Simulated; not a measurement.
Reaction (redistribution): `[AlH2][CH2][GaH2]` + `O[Si](O)(O)S` → `[OH][GaH][CH2][AlH2]` + `O[SiH](O)S`

Computed with an electronic-structure code on PBE0-D4/def2-TZVP structures; ΔE is electronic, products minus reactants. CCSD(T)/CBS adds triple-zeta CCSD(T) − MP2 to the extrapolated MP2 energy (def2 sets, frozen cores). DFT in def2-TZVPP. B3LYP here is the variant with VWN-RPA as its local correlation; programs differ in this. For Ga outer-core shells are correlated without core-valence functions, which leaves a few kJ/mol of doubt a bond. Scalar relativity is left out up to krypton. One conformer a species, not always the lowest.

`[AlH2][CH2][GaH2]`:

```xyz
9

Al    0.999    1.343   -0.087
C     0.506   -0.520    0.121
Ga   -1.402   -0.935   -0.009
H     1.326    1.923   -1.530
H     1.049    2.300    1.180
H     0.840   -0.844    1.113
H     1.016   -1.091   -0.662
H    -2.034   -1.279   -1.406
H    -2.300   -0.897    1.280
```

`O[Si](O)(O)S`:

Cartesian coordinates in Å:
```
O -0.278 -0.579 1.469
Si -0.010 0.099 0.013
O 1.579 0.464 -0.028
O -0.811 1.494 -0.277
S -0.683 -1.283 -1.452
H 0.288 -0.278 2.184
H 1.892 0.989 -0.766
H -1.765 1.444 -0.356
H -0.211 -2.350 -0.787
```

`[OH][GaH][CH2][AlH2]`:

Cartesian coordinates in Å:
```
O -0.862 1.830 1.491
Ga 0.341 0.503 1.380
C 0.832 -0.135 -0.406
Al -0.531 -1.190 -1.293
H -1.171 2.159 0.645
H 0.826 -0.013 2.767
H 1.762 -0.703 -0.304
H 1.014 0.766 -1.004
H -1.658 -0.447 -2.132
H -0.552 -2.770 -1.145
```

`O[SiH](O)S`:

Z-matrix (Å, degrees):
```
Si
O 1 1.629
S 1 2.137 2 115.3
O 1 1.641 2 106.1 3 -122.0
H 1 1.476 2 107.0 3 115.4
H 2 0.959 1 117.6 3 88.8
H 3 1.345 1 94.4 2 -64.7
H 4 0.959 1 116.5 2 161.4
```

```
             level  ΔE (kJ/mol)  difference from CCSD(T)/CBS
            PBE-D4         41.0                         -3.8
         r2SCAN-D4         48.6                          3.8
           PBE0-D4         49.2                          4.4
          B3LYP-D4         47.5                          2.7
           ωB97X-V         47.9                          3.1
           ωB97M-V         51.8                          7.0
            B2PLYP         43.7                         -1.1
               PBE         39.0                         -5.8
            r2SCAN         48.3                          3.5
              PBE0         47.7                          2.9
             B3LYP         44.2                         -0.6
     HF/def2-TZVPP         57.6                         12.8
    MP2/def2-TZVPP         43.3                         -1.5
SCS-MP2/def2-TZVPP         42.4                         -2.4
   CCSD/def2-TZVPP         48.0                          3.2
CCSD(T)/def2-TZVPP         45.5                          0.7
     HF/def2-QZVPP         57.6                         12.8
    MP2/def2-QZVPP         42.9                         -1.9
SCS-MP2/def2-QZVPP         42.2                         -2.6
      HF/CBS(def2)         57.6                         12.8
     MP2/CBS(def2)         42.6                         -2.2
    CCSD/CBS(def2)         47.3                          2.5
       CCSD(T)/CBS         44.8                            0
```

Largest T1 diagnostic among the species: 0.014.

From PBE to PBE0 (25 % exact exchange), in def2-TZVPP and without D4, ΔE moves by +8.6 kJ/mol. In def2-TZVPP, CCSD(T) changes the Hartree–Fock value by −12.0 kJ/mol (the triples alone add −2.5 kJ/mol) and MP2 changes it by −14.2 kJ/mol.

CCSD(T)/CBS has its own doubt, a few kJ/mol and more with outer-core shells, so smaller differences from it don't rank the levels.

Wall times of runs on species here (8 to 10 atoms): PBE-D4/def2-TZVPP single point (4 runs), 1.6 to 4.5 s each; B3LYP-D4/def2-TZVPP single point (4 runs), 2.9 to 7.5 s each; B97M-V/def2-TZVPP single point (3 runs), 4.9 to 12 s each; wB97M-V/def2-TZVPP single point (4 runs), 6.5 to 19 s each; PBE0-D4/def2-TZVP relaxation (4 runs), 31 to 98 s each; CCSD(T)/def2-TZVPP single point (4 runs), 35 s to 3.2 min each. They ran on 2 to 4 threads of various Arm Neoverse and Intel Xeon processors (where recorded). Some hosts were shared, and the program was a development build.
